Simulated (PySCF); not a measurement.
Unknown compound

Molecular formula: C7H12Si2. Simulated spectra:

¹H NMR (600 MHz, computed): δ 7.76 (m, 2H), 7.67 (m, 2H), 7.66 (m, 1H), 4.94 (t, 2H), 4.16 (t, 3H), 0.12 (m, 2H).

¹³C{¹H} NMR (computed): δ 140.4 (CH), 136.5 (C), 135.0 (CH), 133.1 (CH), -15.5 (CH2).

PySCF 2.14.0 with density-fitted response routines calculation with geometry: GFN2-xTB and GIAO PBE0/pcSseg-1 shieldings; rapidly exchanging positions averaged, one conformer, relativity neglected, gas phase.

Shifts are taken against calculated references (same method and geometry level): ¹H (σref 31.72) and ¹³C (σref 186.93) against TMS.

What is the structure?

Results:


- Rings plus π bonds: 4 (1 ring in the answer).
- 5 carbon signals for 7 carbons: some carbons are equivalent by symmetry or fast rotation.
- Carbon types of the structure: 1 × C, 5 × CH, 1 × CH2, leaving 5 H on heteroatoms.
- δC 140.4, 135.0, 133.1: aromatic CH.
- δC 136.5: substituted aromatic carbon.
- δC -15.5: sp3 CH2 bonded to 2 Si; an electropositive neighbour leaves it electron-rich and shielded.
- δH 7.76, 7.67, 7.66: hydrogen on an aromatic CH; the ring current deshields protons in the ring plane.
- δH 4.94: hydrogen on a silicon bonded to 2 C.
- δH 4.16: hydrogen on a silicon bonded to C.
- δH 0.12: hydrogen on an sp3 CH2 bonded to 2 Si; an electropositive neighbour shields it, as in TMS itself.

Structure: SMILES [SiH3]C[SiH2]c1ccccc1.

The shifts were computed for this structure.

Shifts are as computed. Against solution values, carbons near 30 ppm lie about +3 ppm off and those near 130 ppm about +5 ppm. Of 1211 compounds with measured shifts, 218 miss one by over three times the rms of a fit or turn the order of signals round; such compounds aren't used in these exercises. Multiplicities follow the n + 1 count of equivalent neighbours, as no J values were calculated; m marks all less simple cases, F and P coupling included.

Timing: the PBE0/pcSseg-1 NMR shielding run behind this (21 atoms in its input) needed 51 s (wall time) on one thread of Intel Xeon Platinum 8488C, with a peak memory of 1.1 GiB. The host was shared with other jobs.
